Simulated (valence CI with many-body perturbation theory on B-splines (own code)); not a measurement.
Level structure of Md XCV

Method: valence CI with perturbative core correlation (CI+MBPT): five valence electrons over a frozen Dirac-Fock core [He], a basis of 9 s, 9 p, 8 d, 6 f, 3 g, 1 h functions for each j, with the one-electron correlation potential Σ1 (screened to all orders), the two-electron term Σ2, the three-electron term Σ3, Breit, model QED; selected single and double excitations, second order for the rest (own B-spline code, finite nucleus).

No measured spectrum was set against this ion. As an estimate, large intervals hold to a few tenths of a per cent, small ones and those within an open d or f shell to about a per cent. Among the levels kept, up to 1500 cm⁻¹ of a level comes from second order outside the variational space, and about a tenth of that is noise between levels of different J, which matters for small intervals.

Levels 1 to 45 of 79, with energies above the lowest level, (2s^2 2p1/2^2 2p3/2) J=3/2. "Leading %" is the weight of the configuration and term that name the level; weights of strongly mixed levels are sums over their largest components and can fall short. In the jj column 3d3/2^4 stands for four electrons in 3d with j = 3/2. Lifetimes count E1, E2, E3, M1 and M2 decay at the calculated energies, and are blank where another channel may lead or the interval is too uncertain; long ones can be off by a factor of two.

| No. | Configuration | Term | J | E (eV) | Leading % | Leading jj | Lifetime |
| --- | --- | --- | --- | --- | --- | --- | --- |
| 1 | 2s²2p³ | ²P° | 3/2 | 0 | 50 | 2s^2 2p1/2^2 2p3/2 (100 %) |  |
| 2 | 2s²2p³ | ⁴S° | 3/2 | 6340 | 56 | 2s^2 2p1/2 2p3/2^2 (100 %) | 472 fs |
| 3 | 2s²2p³ | ²D° | 5/2 | 6358 | 100 | 2s^2 2p1/2 2p3/2^2 (100 %) | 2.50 ps |
| 4 | 2s²2p³ | ²P° | 1/2 | 6451 | 100 | 2s^2 2p1/2 2p3/2^2 (100 %) | 886 fs |
| 5 | 2s2p⁴ | ⁴P | 5/2 | 6921 | 68 | 2s 2p1/2^2 2p3/2^2 (100 %) | 12.0 fs |
| 6 | 2s2p⁴ | ²S | 1/2 | 7091 | 66 | 2s 2p1/2^2 2p3/2^2 (100 %) | 3.62 fs |
| 7 | 2s2p⁴ | ²P | 3/2 | 7093 | 54 | 2s 2p1/2^2 2p3/2^2 (100 %) | 1.86 fs |
| 8 | 2s²2p³ | ²P° | 3/2 | 12823 | 50 | 2s^2 2p3/2^3 (99 %) | 166 fs |
| 9 | 2s2p⁴ | ⁴P | 3/2 | 13318 | 87 | 2s 2p1/2 2p3/2^3 (100 %) | 3.74 fs |
| 10 | 2s2p⁴ | ²D | 5/2 | 13359 | 68 | 2s 2p1/2 2p3/2^3 (100 %) | 3.79 fs |
| 11 | 2s2p⁴ | ²P | 1/2 | 13482 | 66 | 2s 2p1/2 2p3/2^3 (100 %) | 1.57 fs |
| 12 | 2s2p⁴ | ²D | 3/2 | 13482 | 57 | 2s 2p1/2 2p3/2^3 (100 %) | 1.58 fs |
| 13 | 2p⁵ | ²P° | 3/2 | 14124 | 99 | 2p1/2^2 2p3/2^3 (99 %) | 1.27 fs |
| 14 | 2s²2p²3s | ⁴P | 1/2 | 16002 | 45 | 2s^2 2p1/2^2 3s (100 %) | 823 as |
| 15 | 2s²2p²3p | ²P° | 1/2 | 16179 | 48 | 2s^2 2p1/2^2 3p1/2 (100 %) | 53.7 fs |
| 16 | 2s²2p²3p | ²P° | 3/2 | 18064 | 36 | 2s^2 2p1/2^2 3p3/2 (100 %) | 19.0 fs |
| 17 | 2s²2p²3d | ²D | 3/2 | 18193 | 44 | 2s^2 2p1/2^2 3d3/2 (100 %) | 1.05 fs |
| 18 | 2s²2p²3d | ²D | 5/2 | 18617 | 38 | 2s^2 2p1/2^2 3d5/2 (100 %) | 186 as |
| 19 | 2s2p⁴ | ⁴P | 1/2 | 19880 | 43 | 2s 2p3/2^4 (100 %) | 1.84 fs |
| 20 | 2p⁵ | ²P° | 1/2 | 20525 | 100 | 2p1/2 2p3/2^4 (100 %) | 942 as |
| 21 | 2s²2p²3s | ⁴P | 3/2 | 22383 | 88 | 2s^2 2p1/2 2p3/2 3s (100 %) | 1.39 fs |
| 22 | 2s²2p²3s | ²D | 5/2 | 22398 | 66 | 2s^2 2p1/2 2p3/2 3s (100 %) | 1.24 fs |
| 23 | 2s²2p²3s | ²P | 1/2 | 22398 | 67 | 2s^2 2p1/2 2p3/2 3s (100 %) | 618 as |
| 24 | 2s²2p²3s | ²D | 3/2 | 22411 | 64 | 2s^2 2p1/2 2p3/2 3s (100 %) | 647 as |
| 25 | 2s²2p²3p | ⁴P° | 1/2 | 22554 | 50 | 2s^2 2p1/2 2p3/2 3p1/2 (100 %) | 77.2 fs |
| 26 | 2s²2p²3p | ⁴D° | 3/2 | 22558 | 53 | 2s^2 2p1/2 2p3/2 3p1/2 (100 %) | 68.4 fs |
| 27 | 2s²2p²3p | ²F° | 5/2 | 22566 | 51 | 2s^2 2p1/2 2p3/2 3p1/2 (100 %) | 59.2 fs |
| 28 | 2s²2p²3p | ²P° | 3/2 | 22653 | 43 | 2s^2 2p1/2 2p3/2 3p1/2 (99 %) | 37.3 fs |
| 29 | 2s2p³3s | ⁴P° | 5/2 | 22905 | 50 | 2s 2p1/2^2 2p3/2 3s (100 %) | 1.63 fs |
| 30 | 2s2p³3s | ²P° | 3/2 | 22954 | 36 | 2s 2p1/2^2 2p3/2 3s (99 %) | 695 as |
| 31 | 2s2p³3s | ²P° | 1/2 | 23058 | 44 | 2s 2p1/2^2 2p3/2 3s (100 %) | 556 as |
| 32 | 2s2p³3s | ²P° | 3/2 | 23077 | 41 | 2s 2p1/2^2 2p3/2 3s (100 %) | 1.06 fs |
| 33 | 2s2p³3p | ²D | 5/2 | 23093 | 27 | 2s 2p1/2^2 2p3/2 3p1/2 (100 %) | 462 as |
| 34 | 2s2p³3p | ⁴P | 3/2 | 23097 | 30 | 2s 2p1/2^2 2p3/2 3p1/2 (100 %) | 1.17 fs |
| 35 | 2s2p³3p | ²P | 1/2 | 23232 | 37 | 2s 2p1/2^2 2p3/2 3p1/2 (100 %) | 386 as |
| 36 | 2s2p³3p | ²D | 3/2 | 23233 | 36 | 2s 2p1/2^2 2p3/2 3p1/2 (100 %) | 586 as |
| 37 | 2s²2p²4s | ⁴P | 1/2 | 23583 | 45 | 2s^2 2p1/2^2 4s (100 %) | 1.31 fs |
| 38 | 2s²2p²4p | ²P° | 1/2 | 23653 | 48 | 2s^2 2p1/2^2 4p1/2 (100 %) | 2.10 fs |
| 39 | 2s²2p²3p | ⁴D° | 5/2 | 24429 | 51 | 2s^2 2p1/2 2p3/2 3p3/2 (100 %) | 18.4 fs |
| 40 | 2s²2p²4p | ²P° | 3/2 | 24431 | 35 | 2s^2 2p1/2^2 4p3/2 (96 %) | 5.94 fs |
| 41 | 2s²2p²3p | ²P° | 1/2 | 24434 | 38 | 2s^2 2p1/2 2p3/2 3p3/2 (100 %) | 17.8 fs |
| 42 | 2s²2p²3p | ²D° | 3/2 | 24438 | 51 | 2s^2 2p1/2 2p3/2 3p3/2 (96 %) | 16.5 fs |
| 43 | 2s²2p²3p | ²F° | 7/2 | 24440 | 66 | 2s^2 2p1/2 2p3/2 3p3/2 (100 %) | 16.9 fs |
| 44 | 2s²2p²3p | ⁴S° | 3/2 | 24480 | 35 | 2s^2 2p1/2 2p3/2 3p3/2 (99 %) | 18.3 fs |
| 45 | 2s²2p²4d | ²D | 3/2 | 24482 | 44 | 2s^2 2p1/2^2 4d3/2 (100 %) | 1.27 fs |

The ionisation energy to 2s²2p² ³P0 of the next ion comes out as 32500 eV (NIST: 32500 ± 400 eV (theoretical)). All 79 levels together are meant to be complete up to 25466 eV.

Time and hardware: the run behind this took 2.9 min on one thread of Arm Neoverse V1. The host was shared with other jobs, which can slow a run.
